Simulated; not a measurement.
Dispersion coefficients C6 (hartree bohr^6) between ground-configuration atoms and ions, from the Casimir-Polder integral (3/pi) of alpha_A(iw) alpha_B(iw). Calculated with a radial shooting solver on a logarithmic mesh with Libxc functionals: scalar-relativistic Kohn-Sham, LB94 model potential, spin-unpolarised, spherical densities, finite nucleus; Fermi nuclear charge, rms radius of each element as measured or else 0.836 A^(1/3) + 0.57 fm. Response by self-consistent Sternheimer equations with the Hartree and adiabatic LDA kernel, the relativistic mass of each level held fixed and spin-orbit coupling left out. For heavy and open-shell atoms this level of theory can miss by tens of per cent.

\begin{tabular}{lrrrrrr}
C6 & Tm & Ac3+ & Mg2+ & Xe3+ & Sb+ & Mn2+ \\ \hline
Tm & 1239 &  &  &  &  &  \\
Ac3+ & 234.2 & 79.60 &  &  &  &  \\
Mg2+ & 14.11 & 6.155 & 0.6003 &  &  &  \\
Xe3+ & 203.6 & 65.25 & 4.873 & 53.88 &  &  \\
Sb+ & 419.8 & 111.7 & 7.578 & 94.15 & 175.3 &  \\
Mn2+ & 87.19 & 29.86 & 2.392 & 24.39 & 41.48 & 11.27 \\
\end{tabular}

Static polarisabilities (bohr^3): Tm ([Xe] 4f13 6s2) 100.5, Ac3+ ([Rn]) 10.04, Mg2+ ([Ne]) 0.4977, Xe3+ ([Kr] 4d10 5s2 5p3) 9.155, Sb+ ([Kr] 4d10 5s2 5p2) 22.29, Mn2+ ([Ar] 3d5) 3.796. The combination rule 2 Ca Cb / ((alpha_b/alpha_a) Ca + (alpha_a/alpha_b) Cb) gives 29.96 for Ac3+-Mn2+, against 29.86 from the integral.

Cost: 6 timed runs behind this took 0.31 to 2 s of wall time each (median 1.3 s), on one thread (processor not recorded).
